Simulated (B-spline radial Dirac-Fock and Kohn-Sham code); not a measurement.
## Compton profile of Fm⁷⁵⁺

System: fermium as Fm⁷⁵⁺ in the configuration [Ar] 3d7.

Input of the calculation (task.json; shells as n, l, electrons):

```json
{"items": [{
  "Z": 100,
  "q": 75,
  "cfg": [[1, 0, 2], [2, 0, 2], [2, 1, 6], [3, 0, 2], [3, 1, 6], [3, 2, 7]],
  "A": 257,
  "rrms": 5.8852,
  "do": ["scatter"],
  "s": [0.0, 0.08, 0.1, 0.12, 0.15, 0.19, 0.23, 0.29, 0.36, 0.45, 0.56, 0.7, 0.87, 1.08, 1.34, 1.66, 2.07, 2.57, 3.2, 3.98, 4.94, 6.15, 7.64],
  "pz": [0, 0.1, 0.2, 0.3, 0.4, 0.5, 0.6, 0.8, 1.0, 1.2, 1.4, 1.6, 1.8, 2.0, 2.5, 3.0, 4.0, 5.0, 7.0, 10.0, 15.0, 20.0, 30.0, 40.0, 60.0, 100.0],
  "hv_scatter": [1000, 2000, 5000, 8047.8, 10000, 17479.3, 20000, 200000]
}]}
```

Launch: `python xray_run.py task.json out`

Method: the impulse approximation on Dirac-Fock orbitals of the configuration average with a finite nucleus. Computed with an atomic code on a B-spline grid. pz is in atomic units of momentum; subshell profiles are per electron, for a selection of subshells; open shells are spread over both j values by their weights.

```tsv
pz	J total	J 1s1/2	J 2p1/2	J 3s1/2	J 3d5/2
0	0.5681	0.00647	0.0111	0.0490	0.0214
1	0.5668	0.00646	0.0111	0.0484	0.0214
1.2	0.5663	0.00646	0.0111	0.0482	0.0214
1.4	0.5656	0.00646	0.0111	0.0479	0.0214
1.6	0.5648	0.00646	0.0111	0.0475	0.0214
1.8	0.5640	0.00646	0.0111	0.0471	0.0214
2	0.5630	0.00646	0.0111	0.0467	0.0214
2.5	0.5601	0.00646	0.0111	0.0455	0.0214
3	0.5565	0.00645	0.0111	0.0440	0.0214
4	0.5475	0.00644	0.0110	0.0405	0.0214
5	0.5358	0.00643	0.0110	0.0365	0.0214
7	0.5049	0.00640	0.0110	0.0276	0.0213
10	0.4430	0.00633	0.0110	0.0157	0.0207
15	0.3250	0.00616	0.0106	0.00565	0.0176
20	0.2257	0.00594	0.0100	0.00406	0.0125
30	0.1125	0.00538	0.00789	0.00310	0.00433
40	0.06125	0.00471	0.00550	0.00115	0.00124
60	0.02236	0.00337	0.00224	0.000146	0.000111
100	0.005790	0.00154	0.000386	0.000103	2.46e-06
```

J(0) = 0.5681. The 3p3/2 subshell gives the largest part, 23 %.

Mean momentum ⟨p⟩ by subshell (a.u.): 1s1/2 132, 2s1/2 47.1, 2p1/2 60.5, 2p3/2 45.9, 3s1/2 23.8, 3p1/2 28.2, 3p3/2 24.0, 3d3/2 28.5, 3d5/2 27.3.
